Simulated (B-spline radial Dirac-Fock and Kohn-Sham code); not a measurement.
## The Fr atom: differential elastic cross section for electrons at 70.5 keV

Model: relativistic (Dirac) partial waves in the static field of the Dirac-Fock atom with Furness-McCarthy exchange, without polarisation or absorption potentials. Program: a B-spline atomic structure program.

| θ (°) | dσ/dΩ (a₀²/sr) | Sherman function |
| --- | --- | --- |
| 0 | 1340 | 0.000 |
| 0.5 | 599 | 0.000 |
| 1 | 239 | 0.000 |
| 2 | 55.8 | 0.000 |
| 4 | 8.46 | 0.000 |
| 8 | 1.00 | 0.000 |
| 12 | 0.273 | 0.000 |
| 16 | 0.106 | 0.001 |
| 24 | 0.0260 | 0.012 |
| 32 | 0.00966 | 0.032 |
| 45 | 0.00312 | 0.055 |
| 60 | 0.00133 | 0.006 |
| 75 | 0.000745 | -0.124 |
| 90 | 0.000495 | -0.277 |
| 105 | 0.000368 | -0.395 |
| 120 | 0.000299 | -0.441 |
| 135 | 0.000260 | -0.406 |
| 150 | 0.000238 | -0.306 |
| 165 | 0.000228 | -0.163 |
| 180 | 0.000224 | 0.000 |

The total elastic cross section is 1.25 a₀², the first transport cross section 0.0104 a₀² and the second, weighted with (3/2) sin²θ, 0.0217 a₀². The mean deflection is ⟨1 − cos θ⟩ = 0.00831, and 0.16 % of the collisions scatter beyond 90°.

Phase shifts modulo π (rad) for κ = −1 to −5: -1.437, 0.386, -0.295, -0.737, -1.056.

Values without a named source are computed, but for edge energies of neutral atoms, which are taken from tables.
